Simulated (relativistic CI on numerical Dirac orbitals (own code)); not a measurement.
Ra²⁺: what numerical and physical settings do to a radial Dirac CI calculation

Reference input:

```
atom Ra  Z=88  charge=2  electrons=86
nucleus A=226  rms_radius_fm=5.7211
hamiltonian dirac-coulomb  breit=on  qed=on  c_scale=1
orbitals kli  potential=per-configuration
slater_scale 1
correlation none
mixing on
grid step=0.0125 r_max=86.5
scf mixing=0.4 start=green max_iterations=150 tolerance=2e-08 node_fill=0.05
configurations
  [Xe] 4f14 5d10 6s2 6p6
end
```

Computed lowest total energy -24973.15023 Ha, 12 SCF steps. Runs with settings changed; * marks those that are bad on purpose:

```csv
Changed,Outcome,Lowest level,ΔE (Ha),First excitation (cm⁻¹),SCF steps,Message
"start potential thomas-fermi, Slater scale 1.2, SCF tolerance 1e-06",converged,6p6 1S_0,-3.98e-08,,10,
"start potential previous, Slater scale 0.5",converged,6p6 1S_0,1.12e-09,,12,
end of the grid at 259.5 bohr,converged,6p6 1S_0,-7.28e-12,,12,
Breit term off,converged,6p6 1S_0,-31.9,,12,
SCF tolerance 0.3 *,converged,6p6 1S_0,0.0332,,4,
grid step 0.3 *,not converged,,,,30,SCF of 1s2 2s2 2p6 3s2 3p6 3d10 4s2 4p6 4d10 4f14 5s2 5p6 5d10 6s2 6p6 stopped: an orbital could not be found
```

With so few configurations and no correlation, terms lie too far apart (by 10 to 50 % near neutrality), their order can be wrong, and levels of other configurations are missing.
